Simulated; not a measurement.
Consider the formal exchange of groups at the Al–C bond: `[BH2][AlH][CH2]OC` + `C#CC[SiH3]` → `[BH2][AlH][CH2][SiH3]` + `C#CCOC`.

Calculated with an electronic-structure code (gas phase, PBE0-D4/def2-TZVP geometries, no zero-point term in ΔE). CCSD(T)/CBS is the MP2 limit (def2-TZVPP, def2-QZVPP) plus CCSD(T) − MP2 in def2-TZVPP, frozen cores. DFT in def2-TZVPP. HSE06 is defined as in plane-wave codes. Each species was taken in one conformer, which may not be the lowest.

| level | ΔE (kJ/mol) | difference from CCSD(T)/CBS |
| --- | --- | --- |
| r2SCANh-D4 | -21.8 | 14.2 |
| r2SCAN0-D4 | -27.1 | 8.9 |
| HSE06 | -23.9 | 12.1 |
| RPA@PBE/def2-TZVPP | -41.3 | -5.3 |
| SCS-MP2/def2-TZVPP | -44.0 | -8.0 |
| CCSD(T)/def2-TZVPP | -37.0 | -1.0 |
| HF/def2-QZVPP | -70.3 | -34.3 |
| MP2/def2-QZVPP | -37.2 | -1.2 |
| SCS-MP2/def2-QZVPP | -43.8 | -7.8 |
| HF/CBS(def2) | -70.3 | -34.3 |
| CCSD(T)/CBS | -36.0 | 0 |

Largest T1 diagnostic among the species: 0.014.

From r2SCAN to r2SCAN0 (25 % exact exchange), in def2-TZVPP and without D4, ΔE moves by −9.6 kJ/mol. The D4 term adds +6.6 kJ/mol with B3LYP and +3.3 kJ/mol with PBE0; it sums over pairs of atoms, weighted by their polarisabilities, and B3LYP, whose exchange is more repulsive, gets the larger term. Leaving LDA and LC-ωPBE aside and taking each functional with its dispersion term where it has one, the values, not all of them listed here, spread over 32.8 kJ/mol, from BHLYP-D4 to PBE-D4. LDA lies +22.1 kJ/mol from PBE without D4.

B3LYP here is the variant with VWN-RPA as its local correlation; programs differ in this.

CCSD(T)/CBS has its own doubt, a few kJ/mol and more with outer-core shells, so smaller differences from it don't rank the levels.

Wall-clock times of runs on species here (10 to 13 atoms): PBE-D4/def2-TZVPP single point (4 runs), 1.2 to 3.9 s each; BHLYP-D4/def2-TZVPP single point (4 runs), 1.4 to 4.5 s each; PBE0-D4/def2-TZVP relaxation (4 runs), 17 to 26 s each; PBE0-D4/def2-TZVP vibrational analysis (4 runs), 72 s to 3.5 min each. They ran on 2 to 4 threads of various AMD EPYC and Arm Neoverse processors. The hosts were shared with other jobs. The program was a development build.
